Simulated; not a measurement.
Stretching the O3–H4 bond in BeFHO (SMILES [OH][Be][F]) (multiplicity 1 held, fragments rigid). Energies count from the point at 0.954 Å.
Geometry at that point (charge 0, multiplicity 1):
```csv
atom,x (Å),y (Å),z (Å)
Be,0.0293,0.0148,-0.0256
F,0.9828,0.5280,-0.8951
O,-0.9986,-0.4674,0.8245
H,-0.9734,-1.0724,1.5614
```

Restricted levels (R-, RO-) in cc, def2 and unpolarised 6-31G sets keep to the state of the molecule at rest. U- levels take the lowest unrestricted solution at each point, which mixes spins at long bonds. Active spaces are followed from a long bond inwards. Of the coupled-cluster curves, these end over 12 kcal/mol above U-CCSD(T), on another limit or by the restricted method's failure: R-CCSD/aug-cc-pVTZ. Curves can end on different states.

Correlated levels freeze the cores.

Programs: an electronic-structure code (Gaussian orbitals). Values without a source in brackets are computed.

Energies in eV.

| R (Å) | U-HF/aug-cc-pVTZ | U-B3LYP/aug-cc-pVTZ | R-SCS-MP2/aug-cc-pVTZ | R-CCSD/aug-cc-pVTZ | CASSCF(4,3)/aug-cc-pVTZ | FIC-MRCISD+Q on CASSCF(4,3)/aug-cc-pVTZ |
|---|---|---|---|---|---|---|
| 0.763 | 1.41 | 1.60 | 1.61 | 1.58 | 1.57 | 1.58 |
| 0.858 | 0.21 | 0.31 | 0.31 | 0.30 | 0.29 | 0.29 |
| 0.954 | 0.00 | 0.00 | 0.00 | 0.00 | 0.00 | 0.00 |
| 1.049 | 0.31 | 0.20 | 0.21 | 0.22 | 0.22 | 0.22 |
| 1.145 | 0.89 | 0.67 | 0.68 | 0.71 | 0.68 | 0.70 |
| 1.288 | 1.96 | 1.56 | 1.59 | 1.63 | 1.55 | 1.62 |
| 1.431 | 3.05 | 2.50 | 2.53 | 2.59 | … | 2.56 |
| 1.669 | 3.91 | 3.90 | 3.92 | 3.97 | 3.54 | 3.89 |
| 1.908 | 4.11 | 4.81 | 4.99 | 4.99 | 4.23 | 4.79 |
| 2.194 | 4.13 | 5.28 | 5.83 | 5.74 | … | 5.32 |
| 2.575 | 4.12 | 5.50 | 6.33 | 6.19 | … | 5.54 |
| 3.052 | 4.10 | 5.58 | 6.23 | 6.38 | 4.76 | 5.59 |

**Question.** Complete the blanks.

**Answer.** 
- 2.194, CASSCF(4,3)/aug-cc-pVTZ: 4.59
- 1.431, CASSCF(4,3)/aug-cc-pVTZ: 2.40
- 2.575, CASSCF(4,3)/aug-cc-pVTZ: 4.72

Doubts at one or more of the structures used: a spin-contaminated determinant (U-HF/aug-cc-pVTZ, U-B3LYP/aug-cc-pVTZ); a restricted determinant that unrestricted orbitals would lower (R-SCS-MP2/aug-cc-pVTZ, R-CCSD/aug-cc-pVTZ); other coupled-cluster roots lie near (R-CCSD/aug-cc-pVTZ); T1 above 0.05 (R-CCSD/aug-cc-pVTZ); active orbitals that take no part (CASSCF(4,3)/aug-cc-pVTZ, FIC-MRCISD+Q on CASSCF(4,3)/aug-cc-pVTZ).

The program is a first-principles code.
